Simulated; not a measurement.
Compare A (`C=CC(=O)OCC`) with its isomer B (`C/C=C/C(=O)OC`).

Isolated molecules relaxed with PBE0-D4/def2-TZVP; ΔE leaves out vibrations. CBS: MP2 limit from def2 TZ/QZ plus the TZ coupled-cluster correction, frozen cores. Functionals use def2-TZVPP. B3LYP here is the variant with VWN-RPA as its local correlation; programs differ in this. Each species was taken in one conformer, which may not be the lowest.

Problem. Which is lower in electronic energy at CCSD(T)/CBS, and by how much? (Best estimate.)

Solution. Computed: B, by 0.8 kcal/mol.

Problem. Give E(B) − E(A) in kcal/mol with CCSD(T)/def2-TZVPP, CCSD/def2-TZVPP, MP2/def2-TZVPP, r2SCAN-D4, HF/def2-TZVPP, PBE-D4, B3LYP. (Estimate.)

Solution. The calculation gave: CCSD(T)/def2-TZVPP -0.8, CCSD/def2-TZVPP -0.9, MP2/def2-TZVPP -1.2, r2SCAN-D4 -2.0, HF/def2-TZVPP -1.7, PBE-D4 -2.2, B3LYP -2.1. None reverses the order clearly.

Largest T1 diagnostic: 0.014.

Wall times of runs on species here (15 atoms): PBE-D4/def2-TZVPP single point (2 runs), 3.1 to 4.5 s each; PBE0-D4/def2-TZVP vibrational analysis, 4.3 min. They ran on one NVIDIA H100 GPU, with 2 threads of AMD EPYC 7R13. The hosts and some GPUs were shared, and the program was a development build.
